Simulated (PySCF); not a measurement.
NMR problem set

PySCF 2.14.0 with density-fitted response routines calculation with shielding tensors at PBE0/pcSseg-1 (GIAO) and geometry from GFN2-xTB; gas phase, non-relativistic, fast rotation and ring inversion assumed for equivalent nuclei, a single conformation.

Chemical shifts δ = σref − σ; TMS for ¹H and ¹³C, all at this level. Splittings of carbon signals by F and P are missing where no couplings were computed. Where no couplings were computed, multiplicities follow the n + 1 count of equivalent neighbours, and m marks all less simple cases (inequivalent or close neighbours, rings, F or P nearby). Shifts are as computed. Against solution values, carbons near 30 ppm lie about +3 ppm off and those near 130 ppm about +5 ppm. Of 1211 compounds with measured shifts, 218 miss one by over three times the rms of a fit or turn the order of signals round; such compounds aren't used in these exercises.

(1) C7H4N2. ¹H NMR (400 MHz, computed): δ 8.25 (s, 1H), 5.03 (t, 1H), 3.06 (d, 2H). ¹³C{¹H} NMR (computed): δ 148.8 (CH), 126.9 (C), 122.1 (C), 119.9 (C), 113.0 (C), 84.2 (CH), 19.9 (CH2). Identify the compound.

(2) C2H13O2PSi3. ¹H NMR (400 MHz, computed): δ 5.41 (m, 1H), 5.20 (s, 3H), 4.37 (m, 1H), 3.93 (s, 3H), 0.93 (m, 2H), 0.25 (m, 3H). ¹³C{¹H} NMR (computed): δ 52.1 (CH3), -1.5 (CH3). Identify the compound.

Results:

(1) SMILES N#CC/C=C1C=C/1C#N. The formula gives 7 degrees of unsaturation (1 ring in the answer). 7 carbon signals for 7 carbons: no two carbons are equivalent. Carbon types of the structure: 4 × C, 2 × CH, 1 × CH2, which accounts for all hydrogens. δC 148.8, 84.2: alkene CH. δC 126.9, 119.9: fully substituted alkene carbon; an sp2 carbon of a C=C bond. δC 122.1, 113.0: nitrile carbon; typical of a nitrile. δC 19.9: allylic sp3 CH2; saturated and bonded to C and H only.

The data come from this structure; uniqueness wasn't tested.

(2) `C[Si@H]([Si@@H](OC)O[SiH3])P`. 2 carbon signals for 2 carbons: no two carbons are equivalent. Carbon types of the structure: 2 × CH3, leaving 7 H on heteroatoms. δC 52.1: methyl carbon bonded to O; the inductive effect lowers its shielding. δC -1.5: methyl carbon bonded to Si; an electropositive neighbour leaves it electron-rich and shielded. δH 3.93: hydrogen on a methyl carbon bonded to O; its carbon carries O, hence the downfield position. δH 0.25: hydrogen on a methyl carbon bonded to Si; an electropositive neighbour shields it, as in TMS itself.

This is the structure that produced the data.

Of two timed runs behind this (PBE0/pcSseg-1 NMR shielding; inputs of 13 to 21 atoms), the shorter took 18 s of wall time and the longer 80 s, on one thread of Arm Neoverse V2 or Intel Xeon at 2.7 GHz. The hosts were shared with other jobs, which can slow a run.
